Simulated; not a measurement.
Cost and result up the ladder for closo-2,3-C2B3 (C₂H₅B₃) (10 atoms). Charge 0, multiplicity 1. Geometry: PBE0-D4/def2-SVP.

| atom | x (Å) | y (Å) | z (Å) |
| --- | --- | --- | --- |
| C1 | -0.1676 | -0.7524 | -0.4538 |
| C2 | 0.8077 | 0.3718 | 0.0945 |
| B3 | 0.1957 | -0.6779 | 1.0413 |
| B4 | -0.2287 | 0.7075 | -1.0444 |
| B5 | -0.8459 | 0.5169 | 0.4450 |
| H6 | -0.1642 | -1.6419 | -1.0837 |
| H7 | 1.8515 | 0.6820 | 0.0499 |
| H8 | 0.4765 | -1.3724 | 1.9660 |
| H9 | -0.1943 | 1.2056 | -2.1261 |
| H10 | -1.7309 | 0.9608 | 1.1113 |

The program on 4 threads of AMD EPYC 9R45 on a shared host. Times are rough, and most runs start from the orbitals of an earlier one. r2SCAN0-D4/def2-TZVP serves as the yardstick here, not as an exact answer. Differences are given only for rows in sets of like size (and for xTB, whose basis is part of the method), since another set adds its own error. Binding counts from free atoms at the same level (C triplet, B doublet, H doublet; other spins of the atoms weren't run), without zero-point energy or a counterpoise term.

B3LYP takes the VWN-RPA correlation. Correlated methods freeze 5 core orbitals.

Correlated methods converge slowly with the basis.

```
                         level  functions  wall time  binding energy per atom (eV)  difference from r2SCAN0-D4/def2-TZVP (eV)
                      HF/6-31G         55     0.15 s                          2.91                                          –
                B3LYP-D4/6-31G         55     0.25 s                          4.03                                          –
               PBE-D4/def2-SVP         95      0.3 s                          4.38                                          –
              PBE0-D4/def2-SVP         95     0.35 s                          4.32                                          –
            B3LYP-D4/def2-TZVP        185     0.65 s                          4.15                                      -0.04
                 MP2/def2-TZVP        185     0.65 s                          4.13                                      -0.06
            BHLYP-D4/def2-TZVP        185      0.7 s                          4.03                                      -0.16
PBE-D4/def2-TZVP (with forces)        185     0.75 s                          4.32                                       0.13
             PBE-D4/def2-TZVPD        230     0.85 s                          4.32                                       0.13
            PBE0-D4/def2-TZVPD        230     0.95 s                          4.26                                       0.07
          r2SCAN0-D4/def2-TZVP        185     0.95 s                          4.19                                       0.00
          r2SCAN-D4/def2-TZVPD        230      1.4 s                          4.24                                       0.05
              B97M-V/def2-TZVP        185      1.7 s                          4.23                                       0.05
            CCSD(T)/def2-TZVPP        225       55 s                          4.02                                      -0.17
```
